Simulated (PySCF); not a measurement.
Species: In(SeMe2)Cl3, C2H6Cl3InSe.
Z-matrix (Å and degrees, PBE0-D3(BJ)/def2-SVP geometry), rows numbered from 1:
```
In
Se  1  2.7279
C   2  1.9410  1   95.91
C   2  1.9434  1   92.45  3   -99.50
H   3  1.0986  2  108.80  1   -41.06
H   3  1.0968  2  109.18  1  -163.49
H   3  1.0981  2  106.55  1    77.48
H   4  1.0985  2  108.82  1    49.31
H   4  1.0968  2  109.30  1   171.74
H   4  1.0984  2  106.20  1   -68.72
Cl  1  2.3426  2  105.55  3   -74.89
Cl  1  2.3507  2   97.45  3   158.48
Cl  1  2.3714  2   95.87  3    43.66
```

The closed-shell ground state was solved at several levels (PySCF, density fitting, gas phase). Atoms past krypton carry effective core potentials; spin–orbit coupling is left out.

```csv
level,basis functions,HOMO (eV),LUMO (eV),gap (eV),dipole (D)
PBE0/pcSseg-1 (def2-TZVP on In),227,-8.38,-2.00,6.38,6.34
wB97X-D/pcSseg-1 (def2-TZVP on In),227,-10.19,-0.37,9.82,6.40
```

Task: What might wB97X-D/def2-SVPD (242 basis functions) give for the same quantities?

Result: HOMO -10.11 eV, LUMO -0.50 eV, gap 9.61 eV, dipole 6.40 D.

Task: Over all these levels, which gives the widest orbital gap and which the narrowest?

Result: wB97X-D/pcSseg-1 (def2-TZVP on In) (range-separated hybrid) has the widest, 9.82 eV, and PBE0/pcSseg-1 (def2-TZVP on In) (global hybrid, 25 % exact exchange) the narrowest, 6.38 eV. The two share the basis. From the narrowest to the widest the HOMO moves by -1.81 eV and the LUMO by +1.63 eV.

Task: How far do the dipole and the HOMO energy spread over the levels?

Result: The dipole runs from 6.34 to 6.40 D (mean 6.38 D) and the HOMO from -10.19 to -8.38 eV.

Wall time of the runs with 13 atoms in the input: PBE0/pcSseg-1 In:def2-TZVP NMR shielding, 77 s; wB97X-D/pcSseg-1 In:def2-TZVP NMR shielding, 87 s; TDDFT wB97X-D/def2-SVPD, 9 min. They ran on one thread of Arm Neoverse V1. This isn't a like-for-like benchmark. The hosts were shared with other jobs.
